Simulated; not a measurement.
Program: an electronic-structure code.

Input file:

```yaml
crystal:
  periodic: [false, false, false]
  atoms:
    - { symbol: Al, position_ang: [-1.4105, -1.0643, -0.2242] }
    - { symbol: Br, position_ang: [0.6118, -2.1115, -1.8739] }
    - { symbol: H, position_ang: [-2.3351, -0.113, -1.0008] }
    - { symbol: H, position_ang: [-1.9954, -2.1181, 0.7292] }
    - { symbol: H, position_ang: [0.9535, -0.7926, -0.417] }
    - { symbol: "N", position_ang: [0.4243, -0.0395, 0.5487] }
    - { symbol: C, position_ang: [0.6756, 1.3684, 0.267] }
    - { symbol: H, position_ang: [0.886, -0.3325, 1.4047] }
    - { symbol: H, position_ang: [0.2666, 1.9936, 1.0648] }
    - { symbol: H, position_ang: [0.1778, 1.6342, -0.6673] }
    - { symbol: H, position_ang: [-1.2605, -0.9643, -0.2242] }
magnetization:
  spin_polarized: true
basis:
  gaussian: { orbitals: def2-SVP }
hamiltonian:
  xc: pbe
md:
  timestep: 0.5
  n_steps: 25
  ensemble: nve
  temperature: 600.0
  initial_velocities: maxwell_boltzmann
  seed: 59608
```

Command:

```bash
$ dft run input.yaml --threads 4 --pin off --max-ram 5120MiB --backend cpu --events-out ev --progress --plain --runs-dir out
```

**Question.** What happens when this is run, and what is wrong with the input?

**Answer.** The last atom was typed 0.18 Å from the first. The program accepted the input, but its numbers aren't properties of this system. The run was cut off at its time limit.

```
md step     0: t =     0.00 fs  T =   600.0 K  F+E_penalty+E_count = -78827.85247065 eV  E_kin = 0.698004 eV  conserved = -78827.15446665 eV  (88 SCF iters)
md step     1: t =     0.50 fs  T = 4619719.7 K  F+E_penalty+E_count = -79250.36527864 eV  E_kin = 5374.304680 eV  conserved = -73876.06058869 eV  (143 SCF iters)
md step     2: t =     1.00 fs  T = 4615304.1 K  F+E_penalty+E_count = -79248.88787085 eV  E_kin = 5369.167816 eV  conserved = -73879.72004584 eV  (83 SCF iters)
md step     3: t =     1.50 fs  T = 4614627.9 K  F+E_penalty+E_count = -79248.08076420 eV  E_kin = 5368.381150 eV  conserved = -73879.69960443 eV  (35 SCF iters)
md step     4: t =     2.00 fs  T = 4614159.5 K  F+E_penalty+E_count = -79247.52578167 eV  E_kin = 5367.836323 eV  conserved = -73879.68944922 eV  (34 SCF iters)
md step     5: t =     2.50 fs  T = 4613988.6 K  F+E_penalty+E_count = -79247.33861402 eV  E_kin = 5367.637470 eV  conserved = -73879.70113465 eV  (42 SCF iters)
md step     6: t =     3.00 fs  T = 4614003.2 K  F+E_penalty+E_count = -79247.37537118 eV  E_kin = 5367.654402 eV  conserved = -73879.72095971 eV  (36 SCF iters)
md step     7: t =     3.50 fs  T = 4614007.9 K  F+E_penalty+E_count = -79247.39059097 eV  E_kin = 5367.659926 eV  conserved = -73879.73065600 eV  (38 SCF iters)
md step     8: t =     4.00 fs  T = 4613888.4 K  F+E_penalty+E_count = -79247.25089000 eV  E_kin = 5367.520910 eV  conserved = -73879.72997047 eV  (52 SCF iters)
md step     9: t =     4.50 fs  T = 4613636.6 K  F+E_penalty+E_count = -79246.95305991 eV  E_kin = 5367.227934 eV  conserved = -73879.72511637 eV  (75 SCF iters)
md step    10: t =     5.00 fs  T = 4613297.0 K  F+E_penalty+E_count = -79246.55306695 eV  E_kin = 5366.832924 eV  conserved = -73879.72013319 eV  (117 SCF iters)
md step    11: t =     5.50 fs  T = 4612911.1 K  F+E_penalty+E_count = -79246.10304005 eV  E_kin = 5366.383922 eV  conserved = -73879.71910809 eV  (95 SCF iters)
md step    12: t =     6.00 fs  T = 4612492.6 K  F+E_penalty+E_count = -79245.61647651 eV  E_kin = 5365.897068 eV  conserved = -73879.71939868 eV  (93 SCF iters)
md step    13: t =     6.50 fs  T = 4612042.7 K  F+E_penalty+E_count = -79245.09236360 eV  E_kin = 5365.373747 eV  conserved = -73879.71860699 eV  (94 SCF iters)
md step    14: t =     7.00 fs  T = 4611581.8 K  F+E_penalty+E_count = -79244.55153179 eV  E_kin = 5364.837565 eV  conserved = -73879.71395750 eV  (96 SCF iters)
md step    15: t =     7.50 fs  T = 4611176.4 K  F+E_penalty+E_count = -79244.07210599 eV  E_kin = 5364.365923 eV  conserved = -73879.70617332 eV  (91 SCF iters)
Error: SIGTERM received: run cancelled behind 272 evaluations of the mean field
```

Timing: the PBE/def2-SVP dynamics run behind this (11 atoms in its input) was stopped at its time limit after 90 s of wall time on 4 threads of Arm Neoverse N1, with a peak memory of 0.28 GiB. The host was shared, and the program was a development build.
